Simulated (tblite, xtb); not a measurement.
HSe, charge -1, singlet, at a GFN2-xTB geometry (a state made from the parent by changing its charge). Base run: xtb 6.7.1 with GFN1-xTB.

Here is a job for xtb.
```
$ xtb mol.xyz --gfn 1 --chrg -1 --json

# file mol.xyz
2

Se    -0.00000000    -0.00000000    -0.03928507
H      0.00000000     0.00000000     1.33569224
```

Programs used: tblite, xtb; a row that names a program was run with it.

The base run was repeated with changes; each row names its change, and settings that it needs were set with it.

```
change                                                         ΔE vs base (mEh)  HOMO-LUMO gap (eV)  G_solv (kcal/mol)  SCF cycles
-------------------------------------------------------------  ----------------  ------------------  -----------------  ----------
base                                                                      0.000                6.54                  -           6
gbsa = methanol                                                      (withheld)          (withheld)         (withheld)           7
program = tblite; method = gfn1; option = (--efield, 0,0,0.1)            -0.416                   -                  -           -
acc = 1000                                                                0.000                6.54                  -           5
etemp = 1000                                                              0.000                6.54                  -           6
program = tblite; method = gfn1; option = (--guess, eeq)                  0.001                   -                  -           -
gbsa = chcl3                                                         (withheld)          (withheld)         (withheld)           8
program = tblite; method = gfn1; option = (--etemp, 2000)                 0.001                   -                  -           -
acc = 0.1                                                                 0.000                6.54                  -           8
```

Task: Some entries are withheld; supply them.

Result: 
- gbsa = methanol, ΔE vs base (mEh): -102.1
- gbsa = methanol, HOMO-LUMO gap (eV): 6.63
- gbsa = methanol, G_solv (kcal/mol): -64.11
- gbsa = chcl3, ΔE vs base (mEh): -88.482
- gbsa = chcl3, HOMO-LUMO gap (eV): 6.34
- gbsa = chcl3, G_solv (kcal/mol): -55.64

ALPB and GBSA are two models with their own fitted parameters for each solvent, which aren't always the measured dielectric constant.
